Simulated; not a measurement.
Reactions of ClH5O2Si2 (`O[SiH2][SiH](O)Cl`).

Program: an electronic-structure code. Geometries: PBE0-D4/def2-TZVP. ΔE: electronic, gas phase. CBS: MP2 limit from def2 TZ/QZ plus the TZ coupled-cluster correction, frozen cores. This one scheme is used for every species, atoms too. Functionals use def2-TZVPP. Open shells (•) are unrestricted, without spin–orbit coupling. Each species was taken in one conformer, which may not be the lowest.

```csv
reaction,ωB97M-V (kcal/mol),PBE-D4 (kcal/mol),B2PLYP (kcal/mol),r2SCAN-D4 (kcal/mol),CCSD(T)/CBS(def2) (kcal/mol)
`O[SiH2][SiH](O)Cl` + `O[SiH](O)O` → `O[SiH](O)O[SiH](O)Cl` + silanol,-36.4,-29.2,-36.2,-34.7,-35.9
`O[SiH2][SiH](O)Cl` + CH₄ → `C[SiH2][SiH](O)Cl` + H₂O,20.2,18.3,21.6,20.6,19.4
`O[SiH2][SiH](O)Cl` + CH₃OH → `CO[SiH](O)[SiH2]O` + HCl,1.5,3.1,0.8,1.9,0.9
`O[SiH2][SiH](O)Cl` + ethylene → `C=C[SiH](O)[SiH2]O` + HCl,26.3,25.2,26.6,26.6,25.6
`O[SiH2][SiH](O)Cl` + SiH₄ → `O[SiH2][SiH](O)[SiH3]` + HCl,28.1,23.3,28.0,26.4,26.6
`O[SiH2][SiH](O)Cl` + H₂S → `O[SiH2][SiH](S)Cl` + H₂O,7.9,4.5,9.0,7.0,6.7
`O[SiH2][SiH](O)Cl` + H–F → `O[SiH2][SiH](O)F` + HCl,-10.0,-8.0,-11.0,-9.9,-9.3
`O[SiH2][SiH](O)Cl` + H–F → `O[SiH2][SiH](F)Cl` + H₂O,-9.1,-8.7,-9.4,-9.4,-8.9
`O[SiH2][SiH](O)Cl` → H• + `O[SiH][SiH](O)Cl`•,93.6,86.6,91.5,88.5,94.2
`O[SiH2][SiH](O)Cl` + H₂ → `O[SiH2][SiH2]Cl` + H₂O,18.9,17.5,18.6,19.6,17.9
```

Largest T1 diagnostic: 0.014, for `O[SiH][SiH](O)Cl`•.

Wall times of runs on species here (2 to 14 atoms): B97M-V/def2-TZVPP single point (14 runs), 0.15 to 12 s each on 2 to 4 threads; PBE0-D4/def2-TZVP relaxation (22 runs), 0.15 s to 2.3 min each on 2 to 4 threads, plus one NVIDIA H100 GPU for 4 of the runs. They ran on various AMD EPYC, Arm Neoverse and Intel Xeon processors (where recorded). Some hosts and some GPUs were shared with other jobs. The program was a development build.
